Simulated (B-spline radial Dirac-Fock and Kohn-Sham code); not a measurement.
Binding energies of Rh⁶⁺

System: the Rh⁶⁺ ion, 1s2 2s2 2p6 3s2 3p6 3d10 4s2 4p6 4d3, inside a Watson sphere of charge -6 and radius 1.6 Å (a model of the Madelung potential; inside it an electron's potential energy is raised by 54.0 eV); nuclear rms radius 4.4945 fm (A = 103).

Calculated with a radial B-spline solver, using Dirac-Fock ΔSCF + Breit + QED. The model has no electron correlation. Energies are counted from the vacuum level.

All terms are in eV, carry their sign (relaxation lowers the binding energy) and add up to the binding energy; ⟨r⟩ is the mean radius of the orbital in the initial state.

```csv
subshell,−ε (Koopmans),relaxation,Gaunt,retardation,QED,binding energy,⟨r⟩ (bohr)
K (1s),23400.6,-56.32,-49.12,3.76,-22.75,23276.1,0.033
L1 (2s),3510.0,-27.31,-4.18,0.21,-2.71,3476.0,0.141
L2 (2p1/2),3242.2,-30.39,-7.59,0.84,0.25,3205.3,0.120
L3 (2p3/2),3096.8,-29.50,-5.44,0.97,-0.04,3062.8,0.125
M1 (3s),695.9,-8.60,-0.54,0.01,-0.52,686.3,0.388
M2 (3p1/2),589.8,-8.91,-1.07,0.11,0.05,580.0,0.381
M3 (3p3/2),563.9,-8.58,-0.68,0.14,0.00,554.7,0.391
M4 (3d3/2),377.3,-9.75,-0.24,0.01,0.05,367.4,0.367
M5 (3d5/2),372.3,-9.61,-0.08,0.01,0.04,362.7,0.370
N1 (4s),136.1,-1.42,-0.09,0.00,-0.10,134.5,0.955
N2 (4p1/2),99.24,-1.30,-0.16,0.02,0.01,97.81,1.013
N3 (4p3/2),94.72,-1.22,-0.09,0.02,0.00,93.43,1.036
"N4,5 (4d)",42.48,-0.79,0.00,0.00,0.01,41.70,1.218
```

For the deepest level, K (1s), the Breit terms make up -0.195 % of the binding energy, QED -0.098 % and orbital relaxation -0.242 %.

Spin-orbit splittings: 2p 142.5 eV, 3p 25.24 eV, 3d 4.75 eV, 4p 4.38 eV.
